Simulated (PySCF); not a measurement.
Finite-field polarisability of Ti²⁺ (titanium, charge +2)

[Ar] 3d2, high-spin 3F determinant. All numbers are calculated (PySCF 2.14, no relativity, point nucleus, in dyall-av2z (16s12p7d2f, 101 functions)). Frozen: [Ar]. Energy changes in a uniform field (μhartree):

```json
{"axis": "x", "F (au)": "0.0069", "HF": "-98.960", "MP2": "-100.376", "CCSD": "-101.311", "CCSD(T)": "-101.311"}
{"axis": "x", "F (au)": "0.0138", "HF": "-396.281", "MP2": "-401.983", "CCSD": "-405.784", "CCSD(T)": "-405.784"}
{"axis": "y", "F (au)": "0.0069", "HF": "-98.960", "MP2": "-100.376", "CCSD": "-101.311", "CCSD(T)": "-101.311"}
{"axis": "y", "F (au)": "0.0138", "HF": "-396.281", "MP2": "-401.983", "CCSD": "-405.784", "CCSD(T)": "-405.784"}
{"axis": "z", "F (au)": "0.0069", "HF": "-98.999", "MP2": "-100.416", "CCSD": "-101.350", "CCSD(T)": "-101.350"}
{"axis": "z", "F (au)": "0.0138", "HF": "-396.907", "MP2": "-402.638", "CCSD": "-406.423", "CCSD(T)": "-406.423"}
```

(1) Derive α along x at CCSD(T) from the two fields.

(2) And the mean polarisability at each level?

A double-zeta set is small for polarisabilities.

Results:

(1) With ΔE = −αF²/2 − γF⁴/24, α = −(16 ΔE(F) − ΔE(2F))/(6F²) = 4.254 bohr³.

(2) HF 4.156, MP2 4.215, CCSD 4.254, CCSD(T) 4.254 bohr³.
